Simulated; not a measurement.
Species: Ac IV. Configuration: [Xe] 4f14 5d8 6s2 6p6 7s2 (not the ground configuration). Calculated with a radial shooting solver on a logarithmic mesh with Libxc functionals: Dirac Kohn-Sham, LDA (Slater exchange, Perdew-Wang correlation), spin-unpolarised, spherical densities, finite nucleus; open shells fill j = l - 1/2 first; Fermi nuclear charge, rms radius 5.6697 fm.

Spin-orbit splittings of the eigenvalues, e(l+1/2) - e(l-1/2), with zeta = 2 splitting/(2l+1) and mean radii in bohr:

| shell | occ. | splitting (eV) | zeta (eV) | <r> j=l-1/2 | <r> j=l+1/2 |
|---|---|---|---|---|---|
| 2p | 6 | 3246 | 2164 | 0.04834 | 0.05816 |
| 3p | 6 | 741.1 | 494.1 | 0.1456 | 0.1633 |
| 3d | 10 | 153.1 | 61.23 | 0.1411 | 0.1463 |
| 4p | 6 | ? | ? | 0.3366 | 0.3725 |
| 4d | 10 | 35.31 | 14.12 | 0.3709 | 0.3819 |
| 4f | 14 | 8.908 | 2.545 | 0.3755 | 0.3810 |
| 5p | 6 | 43.93 | 29.29 | 0.7415 | 0.8187 |
| 5d | 8 | 6.596 | 2.638 | 0.9220 | 0.9488 |
| 6p | 6 | 8.703 | 5.802 | 1.663 | 1.844 |

Estimate the 4p splitting.

Answer. 190.2 eV (zeta = 126.8 eV).

The run behind this needed 0.22 s of wall time on one thread (processor not recorded).
